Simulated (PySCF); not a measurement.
Positional isomers: cyclohexane boryl+boryl. All species are isolated molecules in the gas phase. One relaxed conformer stands for each flexible species; it need not be the lowest. Strings in code marks are SMILES.

Computed with B3LYP-D3(BJ)/def2-TZVP // B3LYP-D3(BJ)/def2-SVP run with PySCF 2.14.0. B3LYP has the VWN-RPA correlation part, as in Gaussian. Excitations are Tamm–Dancoff values on a coarser integration grid. The basis has no diffuse functions, so Rydberg states are missing or too high.

```json
[
 {"species": "`BC1(B)CCCCC1`", "T1 excitation (TDA) (eV)": "3.46", "HOMO (eV)": "-7.78", "S1–T1 gap (TDA) (eV)": "0.68"},
 {"species": "`C1[C@H](CC[C@H](B)C1)B`", "T1 excitation (TDA) (eV)": "4.86", "HOMO (eV)": "-7.99", "S1–T1 gap (TDA) (eV)": "0.54"},
 {"species": "`B[C@@H]1CCCC[C@@H]1B`", "T1 excitation (TDA) (eV)": "4.74", "HOMO (eV)": "-7.84", "S1–T1 gap (TDA) (eV)": "0.43"},
 {"species": "`B[C@@H]1CCCC[C@H]1B`", "T1 excitation (TDA) (eV)": "4.60", "HOMO (eV)": "-7.77", "S1–T1 gap (TDA) (eV)": "0.49"}
]
```
